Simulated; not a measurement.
Species: neutral magnesium. Configuration: [Ne] 3s2. All-electron calculation, non-relativistic Kohn-Sham, exchange-only LDA, spin-polarised, spherical densities, point nucleus. Program: a radial shooting solver on a logarithmic mesh with Libxc functionals.

Unscreened Slater integrals over Kohn-Sham orbitals (hartree). They are taken over the spin-up orbitals.

F0(3s,3s): 0.28177
F0(3s,2p): 0.38126
G1(3s,2p): 0.020368
F0(3s,2s): 0.38060
G0(3s,2s): 0.015786
F0(3s,1s): 0.40465
G0(3s,1s): 0.0066724
F0(2p,2p): 1.3380
F2(2p,2p): 0.60254
F0(2p,2s): 1.3082
G1(2p,2s): 0.78367
F0(2p,1s): 1.9193
G1(2p,1s): 0.23836
F0(2s,2s): 1.2929
F0(2s,1s): 1.8389
G0(2s,1s): 0.14046
F0(1s,1s): 7.1614

The run behind this took 0.18 s of wall time on one thread (processor not recorded).
